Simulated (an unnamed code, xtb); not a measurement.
Molecule: CaF, net charge 0, doublet state. SMILES: [Ca][F]

Atoms: Ca1, F2. Bonds: Ca1-F2.

Optimised bond lengths (Å) and angles (degrees) at several levels: HF/def2-TZVP with the unnamed code; SVWN5/def2-TZVP with the unnamed code.

```tsv
coordinate	HF/def2-TZVP	SVWN5/def2-TZVP
Ca1-F2	1.992	1.916
```
